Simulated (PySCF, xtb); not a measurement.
C3H7BO2, SMILES OCB1CCO1. One conformer was computed; it need not be the lowest.

Harmonic wavenumbers (cm⁻¹) from GFN2-xTB run with xtb at its own minimum, in rising order: 54, 136, 162, 199, 325, 392, 619, 678, 813, 846, 908, 1008, 1032, 1055, 1099, 1124, 1150, 1165, 1176, 1225, 1254, 1288, 1337, 1442, 1465, 1471, 2846, 2925, 2964, 2976, 3029, 3036, 3564.

### Question
What does PySCF with PBE-D3(BJ)/def2-SVP give at its own minimum? (An estimate is asked for; the answer gives what the named calculation found.)

### Answer
98, 136, 157, 238, 321, 395, 620, 643, 787, 812, 926, 935, 947, 1023, 1058, 1115, 1126, 1149, 1168, 1212, 1287, 1334, 1353, 1374, 1409, 1448, 2836, 2958, 2982, 3022, 3047, 3083, 3695. Paired by order, the mean absolute difference is 32 cm⁻¹ and the zero-point energies are 64.0 and 63.9 kcal/mol.
